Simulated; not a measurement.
Input (MP2/def2-TZVP):

Input:
```yaml
crystal:
  periodic: [false, false, false]
  atoms:
    - {symbol: Mo, position_ang: [0.39238693, 0.20750457, 0.10886257]}
    - {symbol: O, position_ang: [1.84295581, -0.39283238, -0.48371961]}
    - {symbol: Cl, position_ang: [-1.83669987, -0.32779605, -0.04132183]}
basis:
  gaussian:
    orbitals: def2-TZVP
magnetization: {spin_polarized: true, initial_magnetization: 3}
correlation: {method: mp2, electrons: outside_noble_gas}
relax: {f_tol: 0.003, max_steps: 100}
```

Output:

```
Functional definition: HF
these checks for a lower state are left out or cut short: cluster_reference
integrals: 0.07 GiB planned
846 factors; integrals over basis functions are off by at most 3.3e-4 eV
mean field: 0.34 GiB planned
mean field evaluation 1: about -16375.3310 eV, gradient 3.7e1 eV
mean field evaluation 2: about -16375.3332 eV, gradient 3.7e1 eV
mean field evaluation 4: about -16381.1225 eV, gradient 3.7e0 eV
mean field evaluation 8: about -16381.5140 eV, gradient 9.7e-1 eV
mean field evaluation 16: about -16381.6602 eV, gradient 9.4e-3 eV
mean field evaluation 32: about -16380.6598 eV, gradient 9.2e-1 eV
mean field evaluation 64: about -16380.6721 eV, gradient 1.2e0 eV
mean field evaluation 96: about -16376.7143 eV, gradient 1.7e0 eV
mean field evaluation 128: about -16381.6602 eV, gradient 2.0e-2 eV
mean field -16381.66020763 eV, -602.0149087424 hartree, gradient 2.1e-6 eV, S^2 4.134045; 13 other end points of the search recorded, 0 dependent functions left out
10 core orbitals not correlated
reference -16381.66020763 eV, -602.0149087424 hartree; 11, 8 occupied and 87, 90 virtual orbitals, 846 factors
densities: 0.34 GiB planned
second order -15.13991452 eV of doubles, -0.00000000 eV of singles
the calculation of the forces begins
relax step   1: F+E_penalty+E_count = -16396.80012215 eV  Δ(F+E_penalty+E_count) = +0.000e0 eV  max|allowed force component| = 1.368e1 eV/Å  Δτ_max = 0.0000 Å  (587 SCF iters, accepted)
these checks for a lower state are left out or cut short: starts, cluster_reference, orbital_swaps, neighbouring_geometries, increment
integrals: 0.07 GiB planned
848 factors; integrals over basis functions are off by at most 3.2e-4 eV
mean field: 0.34 GiB planned
mean field -16379.77798787 eV, -601.9457384419 hartree, gradient 2.6e-6 eV, S^2 3.791257; 0 other end points of the search recorded, 0 dependent functions left out
10 core orbitals not correlated
reference -16379.77798787 eV, -601.9457384419 hartree; 11, 8 occupied and 87, 90 virtual orbitals, 848 factors
densities: 0.34 GiB planned
second order -15.59029405 eV of doubles, -0.00000000 eV of singles
the calculation of the forces begins
relax step   2: F+E_penalty+E_count = -16395.36828192 eV  Δ(F+E_penalty+E_count) = +1.432e0 eV  max|allowed force component| = 1.955e1 eV/Å  Δτ_max = 0.1979 Å  (51 SCF iters, rejected (line search))
these checks for a lower state are left out or cut short: starts, cluster_reference, orbital_swaps, neighbouring_geometries, increment
integrals: 0.07 GiB planned
846 factors; integrals over basis functions are off by at most 3.6e-4 eV
mean field: 0.34 GiB planned
mean field evaluation 160: about -16381.0668 eV, gradient 1.4e0 eV
mean field -16381.18451778 eV, -601.9974274629 hartree, gradient 1.8e-6 eV, S^2 3.830616; 0 other end points of the search recorded, 0 dependent functions left out
10 core orbitals not correlated
reference -16381.18451778 eV, -601.9974274629 hartree; 11, 8 occupied and 87, 90 virtual orbitals, 846 factors
densities: 0.34 GiB planned
second order -15.70411588 eV of doubles, -0.00000000 eV of singles
the calculation of the forces begins
relax step   3: F+E_penalty+E_count = -16396.88863366 eV  Δ(F+E_penalty+E_count) = -8.851e-2 eV  max|allowed force component| = 7.755e0 eV/Å  Δτ_max = 0.0950 Å  (61 SCF iters, accepted)
these checks for a lower state are left out or cut short: starts, cluster_reference, orbital_swaps, neighbouring_geometries, increment
integrals: 0.07 GiB planned
846 factors; integrals over basis functions are off by at most 3.4e-4 eV
mean field: 0.34 GiB planned
mean field -16381.44682150 eV, -602.0070669465 hartree, gradient 3.9e-6 eV, S^2 3.864952; 0 other end points of the search recorded, 0 dependent functions left out
10 core orbitals not correlated
reference -16381.44682150 eV, -602.0070669465 hartree; 11, 8 occupied and 87, 90 virtual orbitals, 846 factors
densities: 0.34 GiB planned
second order -15.72162226 eV of doubles, -0.00000000 eV of singles
the calculation of the forces begins
relax step   4: F+E_penalty+E_count = -16397.16844375 eV  Δ(F+E_penalty+E_count) = -2.798e-1 eV  max|allowed force component| = 3.725e0 eV/Å  Δτ_max = 0.0351 Å  (54 SCF iters, accepted)
these checks for a lower state are left out or cut short: starts, cluster_reference, orbital_swaps, neighbouring_geometries, increment
integrals: 0.07 GiB planned
846 factors; integrals over basis functions are off by at most 3.3e-4 eV
mean field: 0.34 GiB planned
mean field -16381.58616080 eV, -602.0121875716 hartree, gradient 3.6e-6 eV, S^2 3.970908; 0 other end points of the search recorded, 0 dependent functions left out
10 core orbitals not correlated
reference -16381.58616080 eV, -602.0121875716 hartree; 11, 8 occupied and 87, 90 virtual orbitals, 846 factors
densities: 0.34 GiB planned
second order -15.60268012 eV of doubles, -0.00000000 eV of singles
the calculation of the forces begins
relax step   5: F+E_penalty+E_count = -16397.18884092 eV  Δ(F+E_penalty+E_count) = -2.040e-2 eV  max|allowed force component| = 5.095e0 eV/Å  Δτ_max = 0.1008 Å  (67 SCF iters, accepted)
these checks for a lower state are left out or cut short: starts, cluster_reference, orbital_swaps, neighbouring_geometries, increment
integrals: 0.07 GiB planned
846 factors; integrals over basis functions are off by at most 3.3e-4 eV
mean field: 0.34 GiB planned
mean field evaluation 192: about -16381.3819 eV, gradient 7.3e0 eV
mean field -16381.53049955 eV, -602.0101420583 hartree, gradient 2.6e-6 eV, S^2 3.892578; 0 other end points of the search recorded, 0 dependent functions left out
10 core orbitals not correlated
reference -16381.53049955 eV, -602.0101420583 hartree; 11, 8 occupied and 87, 90 virtual orbitals, 846 factors
densities: 0.34 GiB planned
second order -15.72207958 eV of doubles, -0.00000000 eV of singles
the calculation of the forces begins
relax step   6: F+E_penalty+E_count = -16397.25257913 eV  Δ(F+E_penalty+E_count) = -6.374e-2 eV  max|allowed force component| = 1.193e0 eV/Å  Δτ_max = 0.0577 Å  (61 SCF iters, accepted)
these checks for a lower state are left out or cut short: starts, cluster_reference, orbital_swaps, neighbouring_geometries, increment
integrals: 0.07 GiB planned
846 factors; integrals over basis functions are off by at most 3.3e-4 eV
mean field: 0.34 GiB planned
mean field -16381.54451288 eV, -602.0106570385 hartree, gradient 1.5e-6 eV, S^2 3.902239; 0 other end points of the search recorded, 0 dependent functions left out
10 core orbitals not correlated
reference -16381.54451288 eV, -602.0106570385 hartree; 11, 8 occupied and 87, 90 virtual orbitals, 846 factors
densities: 0.34 GiB planned
second order -15.71655485 eV of doubles, -0.00000000 eV of singles
the calculation of the forces begins
relax step   7: F+E_penalty+E_count = -16397.26106772 eV  Δ(F+E_penalty+E_count) = -8.489e-3 eV  max|allowed force component| = 4.185e-1 eV/Å  Δτ_max = 0.0128 Å  (57 SCF iters, accepted)
these checks for a lower state are left out or cut short: starts, cluster_reference, orbital_swaps, neighbouring_geometries, increment
integrals: 0.07 GiB planned
846 factors; integrals over basis functions are off by at most 3.3e-4 eV
mean field: 0.34 GiB planned
mean field -16381.54776886 eV, -602.0107766936 hartree, gradient 2.8e-6 eV, S^2 3.908734; 0 other end points of the search recorded, 0 dependent functions left out
10 core orbitals not correlated
reference -16381.54776886 eV, -602.0107766936 hartree; 11, 8 occupied and 87, 90 virtual orbitals, 846 factors
densities: 0.34 GiB planned
second order -15.71504025 eV of doubles, -0.00000000 eV of singles
the calculation of the forces begins
relax step   8: F+E_penalty+E_count = -16397.26280911 eV  Δ(F+E_penalty+E_count) = -1.741e-3 eV  max|allowed force component| = 1.877e-1 eV/Å  Δτ_max = 0.0132 Å  (56 SCF iters, accepted)
these checks for a lower state are left out or cut short: starts, cluster_reference, orbital_swaps, neighbouring_geometries, increment
integrals: 0.07 GiB planned
846 factors; integrals over basis functions are off by at most 3.3e-4 eV
mean field: 0.34 GiB planned
mean field evaluation 224: about -16381.5404 eV, gradient 2.2e-4 eV
mean field -16381.54348345 eV, -602.0106192077 hartree, gradient 2.1e-6 eV, S^2 3.906670; 0 other end points of the search recorded, 0 dependent functions left out
10 core orbitals not correlated
reference -16381.54348345 eV, -602.0106192077 hartree; 11, 8 occupied and 87, 90 virtual orbitals, 846 factors
densities: 0.34 GiB planned
second order -15.71945622 eV of doubles, -0.00000000 eV of singles
the calculation of the forces begins
relax step   9: F+E_penalty+E_count = -16397.26293967 eV  Δ(F+E_penalty+E_count) = -1.306e-4 eV  max|allowed force component| = 6.394e-2 eV/Å  Δτ_max = 0.0018 Å  (60 SCF iters, accepted)
these checks for a lower state are left out or cut short: starts, cluster_reference, orbital_swaps, neighbouring_geometries, increment
integrals: 0.07 GiB planned
846 factors; integrals over basis functions are off by at most 3.3e-4 eV
mean field: 0.34 GiB planned
mean field -16381.54228791 eV, -602.0105752724 hartree, gradient 2.5e-6 eV, S^2 3.906149; 0 other end points of the search recorded, 0 dependent functions left out
10 core orbitals not correlated
reference -16381.54228791 eV, -602.0105752724 hartree; 11, 8 occupied and 87, 90 virtual orbitals, 846 factors
densities: 0.34 GiB planned
second order -15.72069544 eV of doubles, -0.00000000 eV of singles
the calculation of the forces begins
relax step  10: F+E_penalty+E_count = -16397.26298335 eV  Δ(F+E_penalty+E_count) = -4.368e-5 eV  max|allowed force component| = 2.942e-2 eV/Å  Δτ_max = 0.0019 Å  (57 SCF iters, accepted)
these checks for a lower state are left out or cut short: starts, cluster_reference, orbital_swaps, neighbouring_geometries, increment
integrals: 0.07 GiB planned
846 factors; integrals over basis functions are off by at most 3.3e-4 eV
mean field: 0.34 GiB planned
mean field -16381.54188888 eV, -602.0105606086 hartree, gradient 2.6e-6 eV, S^2 3.905839; 0 other end points of the search recorded, 0 dependent functions left out
10 core orbitals not correlated
reference -16381.54188888 eV, -602.0105606086 hartree; 11, 8 occupied and 87, 90 virtual orbitals, 846 factors
densities: 0.34 GiB planned
second order -15.72110104 eV of doubles, -0.00000000 eV of singles
the calculation of the forces begins
relax step  11: F+E_penalty+E_count = -16397.26298992 eV  Δ(F+E_penalty+E_count) = -6.572e-6 eV  max|allowed force component| = 2.163e-3 eV/Å  Δτ_max = 0.0009 Å  (47 SCF iters, accepted)
these checks for a lower state are left out or cut short: cluster_reference
integrals: 0.07 GiB planned
846 factors; integrals over basis functions are off by at most 3.3e-4 eV
mean field: 0.34 GiB planned
mean field evaluation 256: about -16370.8534 eV, gradient 5.5e1 eV
mean field evaluation 288: about -16381.5416 eV, gradient 2.2e-1 eV
mean field -16381.54188888 eV, -602.0105606086 hartree, gradient 2.6e-6 eV, S^2 3.905839; 6 other end points of the search recorded, 0 dependent functions left out
10 core orbitals not correlated
reference -16381.54188888 eV, -602.0105606086 hartree; 11, 8 occupied and 87, 90 virtual orbitals, 846 factors
densities: 0.34 GiB planned
second order -15.72110104 eV of doubles, -0.00000000 eV of singles
the calculation of the forces begins
Total energy: -16397.26298992 eV, -602.5883004156 hartree
Atom 0 at     0.415888     0.221988     0.116878 Å, force     0.001319    -0.001514    -0.001243 eV/Å
Atom 1 at     1.783974    -0.399817    -0.482469 Å, force    -0.002163     0.001180     0.001091 eV/Å
Atom 2 at    -1.801219    -0.335295    -0.050588 Å, force     0.000844     0.000334     0.000152 eV/Å
Dipole moment:     0.015777     0.241067     0.173720 e Å
Checks for a lower state left out: cluster_reference
```

The spin state was set by rule; other spins were not relaxed.

The determinant is spin-contaminated: <S^2> is 3.91 against 3.75 for a pure state.
